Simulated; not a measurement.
Species: Ga15N15H36 rod of 6 cages (charge 0, multiplicity 1).

Calculation: PBE-D3(BJ)/def2-SVP. No frequencies were computed at this level.

Input:
```yaml
crystal:
  periodic: [false, false, false]
  atoms:
    - { symbol: Ga, position_ang: [-0.652321, 1.654822, -0.619128] }
    - { symbol: N, position_ang: [-1.668898, 0.624859, 0.691284] }
    - { symbol: N, position_ang: [0.594979, 0.594975, -1.496139] }
    - { symbol: N, position_ang: [0.53731, 2.814304, 0.658534] }
    - { symbol: Ga, position_ang: [-2.827932, -0.530494, -0.615183] }
    - { symbol: Ga, position_ang: [-0.543318, -0.543308, -2.71945] }
    - { symbol: Ga, position_ang: [-0.640355, -0.640351, 1.616726] }
    - { symbol: Ga, position_ang: [1.654814, -0.652338, -0.619132] }
    - { symbol: Ga, position_ang: [1.570003, 1.569991, -2.820758] }
    - { symbol: Ga, position_ang: [1.622405, 1.622385, 1.619932] }
    - { symbol: Ga, position_ang: [1.482347, 3.829637, -0.704874] }
    - { symbol: N, position_ang: [-1.596146, -1.596126, -1.518105] }
    - { symbol: N, position_ang: [0.624843, -1.668905, 0.69128] }
    - { symbol: N, position_ang: [0.556536, 0.556525, 2.886896] }
    - { symbol: N, position_ang: [2.814311, 0.53728, 0.65853] }
    - { symbol: N, position_ang: [2.782641, 2.782615, -1.611194] }
    - { symbol: Ga, position_ang: [-0.530525, -2.827925, -0.615187] }
    - { symbol: Ga, position_ang: [3.829651, 1.482308, -0.704878] }
    - { symbol: N, position_ang: [-3.837429, -1.594605, 0.646218] }
    - { symbol: N, position_ang: [-1.685592, -1.685579, 2.87408] }
    - { symbol: N, position_ang: [2.797743, 2.797708, 2.821896] }
    - { symbol: N, position_ang: [2.744639, 4.980541, 0.550775] }
    - { symbol: Ga, position_ang: [-2.664264, -2.664231, -2.791907] }
    - { symbol: Ga, position_ang: [-2.940438, -2.94041, 1.649412] }
    - { symbol: Ga, position_ang: [3.963932, 3.963887, 1.697326] }
    - { symbol: N, position_ang: [-1.594644, -3.837413, 0.646214] }
    - { symbol: N, position_ang: [4.980571, 2.744586, 0.550771] }
    - { symbol: Ga, position_ang: [-5.001547, -2.735209, -0.573982] }
    - { symbol: N, position_ang: [-3.799434, -3.799391, -1.658764] }
    - { symbol: Ga, position_ang: [-2.735263, -5.001517, -0.573986] }
    - { symbol: H, position_ang: [-1.512589, 2.667328, -1.382425] }
    - { symbol: H, position_ang: [-2.317935, 1.184639, 1.256449] }
    - { symbol: H, position_ang: [-0.08701, 3.406719, 1.217759] }
    - { symbol: H, position_ang: [-3.670433, 0.490861, -1.388757] }
    - { symbol: H, position_ang: [0.480526, -1.435783, -3.473987] }
    - { symbol: H, position_ang: [-1.435784, 0.480547, -3.473983] }
    - { symbol: H, position_ang: [2.66731, -1.512615, -1.382433] }
    - { symbol: H, position_ang: [2.634228, 0.693864, -3.533125] }
    - { symbol: H, position_ang: [0.693885, 2.634227, -3.533122] }
    - { symbol: H, position_ang: [0.615797, 4.831935, -1.456004] }
    - { symbol: H, position_ang: [1.184617, -2.317949, 1.256442] }
    - { symbol: H, position_ang: [-0.046333, 1.111535, 3.499833] }
    - { symbol: H, position_ang: [1.111541, -0.046351, 3.499831] }
    - { symbol: H, position_ang: [3.40672, -0.087047, 1.217753] }
    - { symbol: H, position_ang: [3.321695, 3.321664, -2.298138] }
    - { symbol: H, position_ang: [0.49082, -3.670436, -1.388764] }
    - { symbol: H, position_ang: [4.831938, 0.615749, -1.456011] }
    - { symbol: H, position_ang: [-4.50878, -1.04601, 1.199196] }
    - { symbol: H, position_ang: [-2.305796, -1.14737, 3.483675] }
    - { symbol: H, position_ang: [-1.147388, -2.30579, 3.483673] }
    - { symbol: H, position_ang: [2.222203, 3.3741, 3.444051] }
    - { symbol: H, position_ang: [3.37413, 2.222162, 3.444049] }
    - { symbol: H, position_ang: [2.160406, 5.633964, 1.083994] }
    - { symbol: H, position_ang: [3.280697, 5.578907, -0.087286] }
    - { symbol: H, position_ang: [-1.678627, -3.590868, -3.553171] }
    - { symbol: H, position_ang: [-3.590891, -1.678583, -3.553168] }
    - { symbol: H, position_ang: [-3.72319, -3.723156, 2.701479] }
    - { symbol: H, position_ang: [4.834283, 4.834227, 2.607258] }
    - { symbol: H, position_ang: [-1.046055, -4.508771, 1.19919] }
    - { symbol: H, position_ang: [5.633989, 2.160345, 1.083988] }
    - { symbol: H, position_ang: [5.578941, 3.280639, -0.08729] }
    - { symbol: H, position_ang: [-5.800138, -1.714148, -1.425684] }
    - { symbol: H, position_ang: [-5.750879, -3.654964, 0.448788] }
    - { symbol: H, position_ang: [-4.371885, -4.371835, -2.294357] }
    - { symbol: H, position_ang: [-1.714211, -5.800118, -1.425691] }
    - { symbol: H, position_ang: [-3.655023, -5.750841, 0.448784] }
basis:
  gaussian: { orbitals: def2-svp }
hamiltonian:
  xc: pbe
  dispersion: d3bj
relax:
  max_steps: 150
  f_tol: 0.02
scf:
  lower_state_search: "off"
```

Output:

```
Functional definition: PBE
these checks for a lower state are left out or cut short: stability, starts, cluster_reference, orbital_swaps, neighbouring_geometries, increment
9993 factors; their error is unknown
mean field evaluation 1: about -808247.7703 eV, gradient 2.6e2 eV
mean field evaluation 2: about -807675.1318 eV, gradient 5.1e2 eV
mean field evaluation 4: about -808356.4553 eV, gradient 5.8e1 eV
mean field evaluation 8: about -808365.3464 eV, gradient 3.2e0 eV
mean field evaluation 16: about -808364.9060 eV, gradient 4.2e-2 eV
mean field evaluation 32: about -808364.9060 eV, gradient 6.1e-6 eV
mean field -808364.90595632 eV, -29706.8623644819 hartree, gradient 6.1e-6 eV, S^2 0.000000; 0 other end points of the search recorded, 0 dependent functions left out
reference -808364.90607023 eV, -29706.8623686681 hartree; 303, 303 occupied and 567, 567 virtual orbitals, 9993 factors
relax step   1: F+E_penalty+E_count = -808368.81303701 eV  Δ(F+E_penalty+E_count) = +0.000e0 eV  max|allowed force component| = 1.264e0 eV/Å  Δτ_max = 0.0000 Å  (28 SCF iters, accepted)
these checks for a lower state are left out or cut short: stability, starts, cluster_reference, orbital_swaps, neighbouring_geometries, increment
9993 factors; their error is unknown
mean field -808366.23902857 eV, -29706.9113539835 hartree, gradient 2.8e-6 eV, S^2 0.000000; 0 other end points of the search recorded, 0 dependent functions left out
reference -808366.23914420 eV, -29706.9113582328 hartree; 303, 303 occupied and 567, 567 virtual orbitals, 9993 factors
relax step   2: F+E_penalty+E_count = -808370.03779211 eV  Δ(F+E_penalty+E_count) = -1.225e0 eV  max|allowed force component| = 3.502e-1 eV/Å  Δτ_max = 0.1928 Å  (27 SCF iters, accepted)
these checks for a lower state are left out or cut short: stability, starts, cluster_reference, orbital_swaps, neighbouring_geometries, increment
9993 factors; their error is unknown
mean field -808366.54936251 eV, -29706.9227585456 hartree, gradient 1.9e-6 eV, S^2 0.000000; 0 other end points of the search recorded, 0 dependent functions left out
reference -808366.54947972 eV, -29706.9227628529 hartree; 303, 303 occupied and 567, 567 virtual orbitals, 9993 factors
relax step   3: F+E_penalty+E_count = -808370.26512377 eV  Δ(F+E_penalty+E_count) = -2.273e-1 eV  max|allowed force component| = 1.096e-1 eV/Å  Δτ_max = 0.1884 Å  (23 SCF iters, accepted)
these checks for a lower state are left out or cut short: stability, starts, cluster_reference, orbital_swaps, neighbouring_geometries, increment
9993 factors; their error is unknown
mean field -808366.58650826 eV, -29706.9241236266 hartree, gradient 2.7e-6 eV, S^2 0.000000; 0 other end points of the search recorded, 0 dependent functions left out
reference -808366.58662569 eV, -29706.9241279421 hartree; 303, 303 occupied and 567, 567 virtual orbitals, 9993 factors
relax step   4: F+E_penalty+E_count = -808370.28871690 eV  Δ(F+E_penalty+E_count) = -2.359e-2 eV  max|allowed force component| = 4.653e-2 eV/Å  Δτ_max = 0.0567 Å  (22 SCF iters, accepted)
these checks for a lower state are left out or cut short: stability, starts, cluster_reference, orbital_swaps, neighbouring_geometries, increment
9993 factors; their error is unknown
mean field evaluation 64: about -808366.5905 eV, gradient 2.9e-6 eV
mean field -808366.59047658 eV, -29706.9242694596 hartree, gradient 2.9e-6 eV, S^2 0.000000; 0 other end points of the search recorded, 0 dependent functions left out
reference -808366.59059409 eV, -29706.9242737781 hartree; 303, 303 occupied and 567, 567 virtual orbitals, 9993 factors
relax step   5: F+E_penalty+E_count = -808370.29587662 eV  Δ(F+E_penalty+E_count) = -7.160e-3 eV  max|allowed force component| = 7.889e-2 eV/Å  Δτ_max = 0.0887 Å  (21 SCF iters, accepted)
these checks for a lower state are left out or cut short: stability, starts, cluster_reference, orbital_swaps, neighbouring_geometries, increment
9993 factors; their error is unknown
mean field -808366.60008249 eV, -29706.9246224703 hartree, gradient 2.9e-6 eV, S^2 0.000000; 0 other end points of the search recorded, 0 dependent functions left out
reference -808366.60020011 eV, -29706.9246267928 hartree; 303, 303 occupied and 567, 567 virtual orbitals, 9993 factors
relax step   6: F+E_penalty+E_count = -808370.30174533 eV  Δ(F+E_penalty+E_count) = -5.869e-3 eV  max|allowed force component| = 2.798e-2 eV/Å  Δτ_max = 0.0385 Å  (22 SCF iters, accepted)
these checks for a lower state are left out or cut short: stability, starts, cluster_reference, orbital_swaps, neighbouring_geometries, increment
9993 factors; their error is unknown
mean field -808366.59988855 eV, -29706.9246153432 hartree, gradient 2.9e-6 eV, S^2 0.000000; 0 other end points of the search recorded, 0 dependent functions left out
reference -808366.60000616 eV, -29706.9246196653 hartree; 303, 303 occupied and 567, 567 virtual orbitals, 9993 factors
relax step   7: F+E_penalty+E_count = -808370.30342816 eV  Δ(F+E_penalty+E_count) = -1.683e-3 eV  max|allowed force component| = 1.503e-2 eV/Å  Δτ_max = 0.0335 Å  (22 SCF iters, accepted)
Total energy: -808370.30354577 eV, -29707.0607222356 hartree
Atom 0 at    -0.648960     1.705629    -0.705531 Å, force     0.006119     0.005868    -0.003214 eV/Å
Atom 1 at    -1.656654     0.561312     0.562069 Å, force    -0.003062    -0.005995     0.007117 eV/Å
Atom 2 at     0.586803     0.586800    -1.643523 Å, force    -0.006844    -0.006844    -0.004891 eV/Å
Atom 3 at     0.631138     2.859284     0.559127 Å, force    -0.004813    -0.010394     0.007668 eV/Å
Atom 4 at    -2.942572    -0.608179    -0.665510 Å, force    -0.000164     0.002110     0.000450 eV/Å
Atom 5 at    -0.615845    -0.615834    -2.903516 Å, force     0.005930     0.005930     0.000484 eV/Å
Atom 6 at    -0.617921    -0.617918     1.622380 Å, force     0.000476     0.000476    -0.014060 eV/Å
Atom 7 at     1.705620    -0.648977    -0.705535 Å, force     0.005868     0.006119    -0.003214 eV/Å
Atom 8 at     1.651588     1.651576    -2.914270 Å, force     0.003895     0.003895     0.000948 eV/Å
Atom 9 at     1.705952     1.705931     1.622311 Å, force     0.015033     0.015033    -0.006736 eV/Å
Atom 10 at     1.646849     4.032472    -0.646308 Å, force     0.007542     0.003196    -0.007530 eV/Å
Atom 11 at    -1.709418    -1.709397    -1.646368 Å, force     0.000113     0.000113     0.001190 eV/Å
Atom 12 at     0.561296    -1.656660     0.562065 Å, force    -0.005995    -0.003062     0.007117 eV/Å
Atom 13 at     0.591138     0.591127     2.821175 Å, force    -0.002745    -0.002745     0.009290 eV/Å
Atom 14 at     2.859292     0.631108     0.559123 Å, force    -0.010394    -0.004813     0.007668 eV/Å
Atom 15 at     2.853726     2.853699    -1.575390 Å, force    -0.008369    -0.008369    -0.003657 eV/Å
Atom 16 at    -0.608211    -2.942564    -0.665514 Å, force     0.002110    -0.000164     0.000450 eV/Å
Atom 17 at     4.032488     1.646808    -0.646312 Å, force     0.003196     0.007542    -0.007530 eV/Å
Atom 18 at    -3.922827    -1.752002     0.612220 Å, force    -0.002892     0.007447     0.000461 eV/Å
Atom 19 at    -1.681032    -1.681019     2.860920 Å, force    -0.003571    -0.003571     0.004296 eV/Å
Atom 20 at     2.857701     2.857666     2.855379 Å, force    -0.002072    -0.002072     0.001287 eV/Å
Atom 21 at     2.901404     5.086657     0.685495 Å, force    -0.004477     0.000845     0.003059 eV/Å
Atom 22 at    -2.869644    -2.869609    -2.886273 Å, force    -0.001196    -0.001196    -0.002864 eV/Å
Atom 23 at    -2.984874    -2.984846     1.762795 Å, force    -0.000386    -0.000386     0.002273 eV/Å
Atom 24 at     4.107113     4.107066     1.895329 Å, force    -0.000292    -0.000292    -0.003224 eV/Å
Atom 25 at    -1.752042    -3.922809     0.612216 Å, force     0.007447    -0.002892     0.000461 eV/Å
Atom 26 at     5.086689     2.901350     0.685491 Å, force     0.000845    -0.004477     0.003059 eV/Å
Atom 27 at    -5.256083    -2.896253    -0.508055 Å, force    -0.000141     0.002793    -0.000838 eV/Å
Atom 28 at    -3.951205    -3.951160    -1.567740 Å, force    -0.001849    -0.001849    -0.000831 eV/Å
Atom 29 at    -2.896309    -5.256052    -0.508059 Å, force     0.002793    -0.000141    -0.000838 eV/Å
Atom 30 at    -1.517664     2.826044    -1.382915 Å, force    -0.003353    -0.001561    -0.001742 eV/Å
Atom 31 at    -2.308392     1.141371     1.111560 Å, force     0.002009    -0.001542    -0.002065 eV/Å
Atom 32 at    -0.022207     3.428913     1.117819 Å, force     0.003747     0.000342     0.000886 eV/Å
Atom 33 at    -3.841920     0.489975    -1.347049 Å, force     0.000563    -0.000559    -0.000850 eV/Å
Atom 34 at     0.459224    -1.523222    -3.639121 Å, force    -0.001435     0.000516    -0.000959 eV/Å
Atom 35 at    -1.523224     0.459247    -3.639117 Å, force     0.000516    -0.001435    -0.000959 eV/Å
Atom 36 at     2.826026    -1.517691    -1.382923 Å, force    -0.001561    -0.003353    -0.001742 eV/Å
Atom 37 at     2.791264     0.804049    -3.617368 Å, force    -0.000348    -0.000522    -0.001966 eV/Å
Atom 38 at     0.804072     2.791262    -3.617365 Å, force    -0.000522    -0.000348    -0.001966 eV/Å
Atom 39 at     0.873922     5.183888    -1.379360 Å, force     0.000033    -0.000899     0.001891 eV/Å
Atom 40 at     1.141349    -2.308406     1.111553 Å, force    -0.001542     0.002009    -0.002065 eV/Å
Atom 41 at    -0.003535     1.159025     3.442959 Å, force     0.005557    -0.010495    -0.002696 eV/Å
Atom 42 at     1.159031    -0.003553     3.442957 Å, force    -0.010494     0.005557    -0.002696 eV/Å
Atom 43 at     3.428915    -0.022244     1.117813 Å, force     0.000342     0.003747     0.000886 eV/Å
Atom 44 at     3.385415     3.385383    -2.281812 Å, force     0.003066     0.003066     0.004753 eV/Å
Atom 45 at     0.489932    -3.841924    -1.347056 Å, force    -0.000559     0.000563    -0.000850 eV/Å
Atom 46 at     5.183894     0.873870    -1.379367 Å, force    -0.000899     0.000033     0.001891 eV/Å
Atom 47 at    -4.567043    -1.164306     1.163510 Å, force     0.002589    -0.001929    -0.000765 eV/Å
Atom 48 at    -2.286847    -1.125644     3.481515 Å, force     0.006918    -0.002944    -0.000316 eV/Å
Atom 49 at    -1.125662    -2.286841     3.481513 Å, force    -0.002944     0.006918    -0.000316 eV/Å
Atom 50 at     2.261411     3.412909     3.488565 Å, force     0.001463    -0.006695     0.000168 eV/Å
Atom 51 at     3.412939     2.261369     3.488562 Å, force    -0.006695     0.001463     0.000168 eV/Å
Atom 52 at     2.304744     5.740182     1.216065 Å, force    -0.001964     0.001534     0.005586 eV/Å
Atom 53 at     3.460202     5.712674     0.084083 Å, force     0.000721     0.002107    -0.003679 eV/Å
Atom 54 at    -1.882517    -3.851579    -3.655903 Å, force    -0.002454     0.001754     0.000706 eV/Å
Atom 55 at    -3.851605    -1.882471    -3.655900 Å, force     0.001754    -0.002454     0.000706 eV/Å
Atom 56 at    -3.710837    -3.710803     2.959048 Å, force     0.001564     0.001564    -0.001980 eV/Å
Atom 57 at     4.963657     4.963599     2.902450 Å, force    -0.000274    -0.000274     0.000314 eV/Å
Atom 58 at    -1.164352    -4.567033     1.163504 Å, force    -0.001929     0.002589    -0.000765 eV/Å
Atom 59 at     5.740208     2.304682     1.216059 Å, force     0.001534    -0.001964     0.005586 eV/Å
Atom 60 at     5.712710     3.460142     0.084079 Å, force     0.002107     0.000721    -0.003679 eV/Å
Atom 61 at    -6.062751    -1.858044    -1.400441 Å, force    -0.001776    -0.001765     0.000635 eV/Å
Atom 62 at    -6.001884    -3.799506     0.575282 Å, force     0.002745     0.000193     0.003225 eV/Å
Atom 63 at    -4.536601    -4.536549    -2.188214 Å, force     0.000988     0.000988     0.002940 eV/Å
Atom 64 at    -1.858110    -6.062729    -1.400448 Å, force    -0.001765    -0.001776     0.000635 eV/Å
Atom 65 at    -3.799567    -6.001844     0.575277 Å, force     0.000193     0.002745     0.003225 eV/Å
Dipole moment:     3.939379     3.939330     4.592226 e Å
Checks for a lower state left out: stability, starts, cluster_reference, orbital_swaps, neighbouring_geometries, increment
```

Cost: around 24 core-minutes (rough).
